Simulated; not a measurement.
`B[NH][Al]([CH3])[CH3]` + `[SiH3][GaH][SH]` → `B[S][GaH][SiH3]` + `[CH3][Al]([CH3])[NH2]`  (ligand exchange at a B–N bond)

Gas-phase electronic energies from the program, PBE0-D4/def2-TZVP geometries. CCSD(T)/CBS is the MP2 limit (def2-TZVPP, def2-QZVPP) plus CCSD(T) − MP2 in def2-TZVPP, frozen cores. Functionals use def2-TZVPP. B3LYP here is the variant with VWN-RPA as its local correlation; programs differ in this. For Ga outer-core shells are correlated without core-valence functions, which leaves a few kJ/mol of doubt a bond. Scalar relativity is left out up to krypton. Each species was taken in one conformer, which may not be the lowest.

`B[NH][Al]([CH3])[CH3]`:

Cartesian coordinates in Å:
```
B 1.163 -2.137 0.536
N 1.179 -0.951 -0.208
Al -0.085 0.349 -0.156
C 0.186 1.906 -1.300
C -1.614 0.106 1.022
H 2.048 -2.943 0.435
H 0.245 -2.341 1.285
H 1.977 -0.835 -0.820
H 0.145 2.834 -0.720
H -0.610 1.981 -2.050
H 1.139 1.890 -1.834
H -1.299 0.033 2.068
H -2.328 0.930 0.946
H -2.146 -0.823 0.796
```

`[SiH3][GaH][SH]`:

Cartesian coordinates in Å:
```
Si 0.897 0.923 0.295
Ga -0.623 -0.460 -0.953
S -1.776 -2.000 0.124
H 0.893 0.549 1.736
H 0.512 2.356 0.180
H 2.284 0.776 -0.226
H -0.927 -0.422 -2.488
H -1.259 -1.722 1.332
```

`B[S][GaH][SiH3]`:

```xyz
10

B     1.811    1.147   -0.404
S     0.402    2.106   -0.914
Ga   -1.288    0.732   -0.404
Si   -0.783   -1.407    0.582
H     2.891    1.632   -0.556
H     1.693    0.057    0.073
H    -2.693    1.336   -0.760
H    -0.067   -1.227    1.873
H    -2.038   -2.164    0.840
H     0.072   -2.212   -0.331
```

`[CH3][Al]([CH3])[NH2]`:

Z-matrix (Å, degrees):
```
C
Al 1 1.954
H 1 1.093 2 112.8
H 1 1.095 2 111.0 3 120.7
H 1 1.095 2 111.3 3 -121.1
C 2 1.954 1 123.5 3 176.1
N 2 1.774 1 118.4 3 -3.4
H 6 1.094 2 111.9 1 33.9
H 6 1.095 2 110.8 1 -84.9
H 6 1.093 2 112.4 1 155.4
H 7 1.007 2 125.0 1 0.9
H 7 1.007 2 125.1 1 -179.5
```

(1) Is it downhill or uphill in electronic energy at CCSD(T)/CBS, and by how much? (Best estimate.)

(2) What do these levels give: B3LYP-D4, ωB97X-V, ωB97M-V, B2PLYP, PBE0, B3LYP, CCSD/def2-TZVPP, CCSD(T)/def2-TZVPP, MP2/def2-QZVPP, HF/CBS(def2), MP2/CBS(def2), CCSD/CBS(def2)? (Estimate.)

Largest T1 diagnostic among the species: 0.014.

Results:

(1) The program gave: Uphill: ΔE = +48.1 kJ/mol.

(2) The calculation gave: B3LYP-D4 51.9, ωB97X-V 51.0, ωB97M-V 52.4, B2PLYP 52.2, PBE0 49.2, B3LYP 54.9, CCSD/def2-TZVPP 51.7, CCSD(T)/def2-TZVPP 49.9, MP2/def2-QZVPP 46.1, HF/CBS(def2) 58.6, MP2/CBS(def2) 45.2, CCSD/CBS(def2) 49.9 kJ/mol.

In def2-TZVPP, CCSD(T) changes the Hartree–Fock value by −8.3 kJ/mol (the triples alone add −1.8 kJ/mol) and MP2 changes it by −11.2 kJ/mol. The D4 term adds −3.0 kJ/mol with B3LYP and −1.5 kJ/mol with PBE0; it sums over pairs of atoms, weighted by their polarisabilities, and B3LYP, whose exchange is more repulsive, gets the larger term.

Wall times of runs on species here (8 to 14 atoms): PBE0-D4/def2-TZVPP single point (4 runs), 2.3 to 6 s each on 2 to 4 threads; B97M-V/def2-TZVPP single point (3 runs), 7 to 14 s each on 2 to 4 threads; wB97X-V/def2-TZVPP single point (4 runs), 6.5 to 14 s each on 2 to 4 threads; MP2/def2-QZVPP single point (4 runs), 17 to 32 s each on 2 to 4 threads, plus one NVIDIA H100 GPU for one of the runs; PBE0-D4/def2-TZVP relaxation (4 runs), 26 to 86 s each on 2 to 4 threads, plus one NVIDIA H100 GPU for one of the runs; PBE0-D4/def2-TZVP vibrational analysis (3 runs), 69 s to 2.4 min each on 2 to 4 threads, plus one NVIDIA H100 GPU for one of the runs. They ran on various AMD EPYC, Arm Neoverse and Intel Xeon processors. The hosts and some GPUs were shared, and the program was a development build.
